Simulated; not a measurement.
Results of a calculation; reference values are marked as such.
The nobelium ion No10+, 92 electrons, occupied as [Rn] 5f6. Level of theory: non-relativistic Kohn-Sham, LB94 model potential, spin-polarised, spherical densities, point nucleus; open shells are filled with parallel spins first (spin-orbit coupling, left out, can overturn this in heavy ions); relativity is left out, which matters for an element this heavy (a radial shooting solver on a logarithmic mesh with Libxc functionals). Some entries of the table are withheld. Estimate them.

orbital,occ.,eigenvalue (hartree),<1/r> (bohr^-1)
1s down,1,-4590.817,101.5
1s up,1,-4590.817,101.5
2s down,1,-819.7600,24.17
2s up,1,-819.7570,24.17
2p down,3,-796.4491,24.24
2p up,3,-796.4468,24.24
3s up,1,-219.4531,9.610
3s down,1,-219.4205,9.612
3p up,3,-207.6992,9.587
3p down,3,-207.6719,9.588
3d up,5,-185.6434,9.553
3d down,5,-185.6286,9.554
4s up,1,-63.87862,4.439
4s down,1,-63.87015,4.436
4p up,3,-58.22599,4.373
4p down,3,-58.21519,4.370
4d up,5,-47.61736,4.243
4d down,5,-47.59965,4.240
4f up,7,-32.78041,4.051
4f down,7,-32.74841,4.048
5s up,1,-19.53912,2.156
5s down,1,-19.45855,2.164
5p up,3,-17.17842,2.076
5p down,3,-17.09110,2.084
5d up,5,-12.93458,1.904
5d down,5,-12.83361,1.914
5f up,6,-7.65224,1.585
5f down,0,-7.53115,1.595
6s up,1,(1),1.057
6s down,1,(2),1.047
6p up,3,-6.58243,0.9905
6p down,3,-6.46998,0.9783
6d up,0,(3),0.8574
6d down,0,(4),0.8423
7s up,0,-3.96183,0.6008
7s down,0,-3.93035,0.5985

Answer. 
(1) 6s up eigenvalue (hartree): -7.43967
(2) 6s down eigenvalue (hartree): -7.31418
(3) 6d up eigenvalue (hartree): -5.14320
(4) 6d down eigenvalue (hartree): -5.06150

Time and hardware: the run behind this took 0.26 s of wall time on one thread (processor not recorded).
